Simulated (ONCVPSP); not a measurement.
# Re (Z = 75) ONCV: all-electron and pseudo phase curves

```json
{
  "Element": "Re (Z = 75)",
  "Generator": "ONCVPSP 4.0.1",
  "Type": "optimised norm-conserving Vanderbilt (ONCV)",
  "Functional": "PBE",
  "Relativity": "fully relativistic",
  "Frozen core": "[Kr] 4d10 4f14",
  "Valence charge": "15",
  "Reference configuration": "5s2 5p6 5d5 6s1.75 6p0.25",
  "Partial waves": "5s+6s: rc 1.80 bohr, ncon 3, nbas 8, qcut 5.5 1/bohr, 3 projectors, debl 1.6 Ha; 5p+6p: rc 1.60 bohr, ncon 3, nbas 6, qcut 7.5 1/bohr, 2 projectors; 5d: rc 2.40 bohr, ncon 4, nbas 8, qcut 5.9 1/bohr, 1 projector",
  "Local potential": "polynomial inside 1.30 bohr (lpopt 5, dvloc0 4 Ha)",
  "Core correction": "Teter function, fcfact 2, rcfact 1.75"
}
```

Open shells are filled in proportion to 2j + 1.

The phase is arctan(r·R′/R) of the radial function R(r), unwrapped; energies in Ha, scanned from -5 to 5 Ha. A pole is an energy at which the radial function vanishes at the test radius. The pseudo phase is shifted by a multiple of π to meet the all-electron one at the reference energy, and phase errors are pseudo minus all-electron; the curves can meet again beyond the range given. Levels narrower than the energy grid can be missing from the lists of poles.

```csv
channel,radius (bohr),reference energy (Ha),"poles, all-electron","poles, pseudo",unbroken range about the reference energy with phases within 0.05 rad,phase error 1 Ha above the reference energy (rad)
s,1.83,-0.23,"-2.90, 4.92","-2.90, 4.92",the whole range,+0.000
p3/2,1.62,-0.05,-0.50,-0.50,the whole range,-0.000
p1/2,1.62,-0.07,-1.20,-1.20,below 2.6,-0.000
d5/2,2.43,-0.20,"0.19, 4.06","0.19, 4.19",below 1.3,+0.006
d3/2,2.43,-0.23,"0.12, 3.95","0.12, 4.24",below 1.2,+0.010
```

Phases in the p3/2 channel:

```json
{"E (Ha)": "-4.96", "all-electron": "1.234", "pseudo": "1.234"}
{"E (Ha)": "-4.48", "all-electron": "1.186", "pseudo": "1.186"}
{"E (Ha)": "-4.00", "all-electron": "1.113", "pseudo": "1.113"}
{"E (Ha)": "-3.52", "all-electron": "0.987", "pseudo": "0.987"}
{"E (Ha)": "-3.04", "all-electron": "0.723", "pseudo": "0.723"}
{"E (Ha)": "-2.56", "all-electron": "0.056", "pseudo": "0.056"}
{"E (Ha)": "-2.08", "all-electron": "-0.846", "pseudo": "-0.846"}
{"E (Ha)": "-1.60", "all-electron": "-1.262", "pseudo": "-1.262"}
{"E (Ha)": "-1.12", "all-electron": "-1.444", "pseudo": "-1.444"}
{"E (Ha)": "-0.64", "all-electron": "-1.547", "pseudo": "-1.547"}
{"E (Ha)": "-0.16", "all-electron": "-1.620", "pseudo": "-1.620"}
{"E (Ha)": "0.32", "all-electron": "-1.680", "pseudo": "-1.680"}
{"E (Ha)": "0.80", "all-electron": "-1.738", "pseudo": "-1.738"}
{"E (Ha)": "1.28", "all-electron": "-1.802", "pseudo": "-1.802"}
{"E (Ha)": "1.76", "all-electron": "-1.883", "pseudo": "-1.883"}
{"E (Ha)": "2.24", "all-electron": "-2.000", "pseudo": "-2.001"}
{"E (Ha)": "2.72", "all-electron": "-2.196", "pseudo": "-2.199"}
{"E (Ha)": "3.20", "all-electron": "-2.577", "pseudo": "-2.589"}
{"E (Ha)": "3.68", "all-electron": "-3.252", "pseudo": "-3.278"}
{"E (Ha)": "4.16", "all-electron": "-3.861", "pseudo": "-3.885"}
{"E (Ha)": "4.64", "all-electron": "-4.178", "pseudo": "-4.195"}
```

Cost: the ONCVPSP run behind this took 6.8 s of wall time on one thread (processor not recorded).
